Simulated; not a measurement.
The radium ion Ra2+, 86 electrons, occupied as [Hg] 6p5 7s1 (not the ground configuration).

Method: scalar-relativistic Kohn-Sham, PBE, spin-polarised, spherical densities, finite nucleus; open shells are filled with parallel spins first (spin-orbit coupling, left out, can overturn this in heavy ions); Fermi nuclear charge, rms radius 5.7211 fm; computed with a radial shooting solver on a logarithmic mesh with Libxc functionals.

Energy parts (eV):
| part | energy |
|---|---|
| total | -679244.52 |
| kinetic | 784412.21 |
| electron-nucleus | -1706167.62 |
| Hartree | 254364.19 |
| exchange-correlation | -11853.30 |

Orbitals (lengths in bohr, moments of r in powers of bohr; r(90%) holds 90 % of the orbital's charge):
orbital  occ.  eigenvalue (eV)  r(90%)      <r>
1s up       1        -104137.3  0.0269  0.01457
1s down     1        -104137.3  0.0269  0.01457
2s up       1        -19154.42  0.0954  0.06121
2s down     1        -19154.40  0.0954  0.06121
2p up       3        -16151.05  0.0922  0.05640
2p down     3        -16151.02  0.0922  0.05640
3s up       1        -4764.462   0.232   0.1579
3s down     1        -4764.437   0.232   0.1579
3p up       3        -3920.209   0.241   0.1611
3p down     3        -3920.182   0.241   0.1611
3d up       5        -3134.979   0.226   0.1463
3d down     5        -3134.953   0.226   0.1463
4s up       1        -1181.718   0.492   0.3439
4s down     1        -1181.677   0.492   0.3439
4p up       3        -905.3234   0.533   0.3687
4p down     3        -905.2792   0.533   0.3687
4d up       5        -609.4086   0.569   0.3842
4d down     5        -609.3591   0.569   0.3842
4f up       7        -289.5892   0.605   0.3877
4f down     7        -289.5362   0.605   0.3876
5s up       1        -259.1361    1.03   0.7317
5s down     1        -259.0275    1.03   0.7317
5p up       3        -176.5820    1.18   0.8253
5p down     3        -176.4716    1.18   0.8251
5d up       5         -86.1054    1.46   0.9945
5d down     5         -85.9125    1.45   0.9926
6s up       1         -51.2865    2.35    1.654
6s down     1         -50.4988    2.34    1.648
6p up       3         -32.2680    2.90    2.020
6p down     2         -31.3081    2.89    2.014
7s up       1         -14.6114    5.34    3.784
7s down     0         -13.5695    5.28    3.755

The highest occupied level is 7s up at -14.611 eV. Summed over all electrons, <r^2> = 67.73 bohr^2, which gives a Langevin (diamagnetic) susceptibility term of -53.6 x 10^-6 cm^3/mol.

The run behind this took 0.46 s of wall time on one thread (processor not recorded).
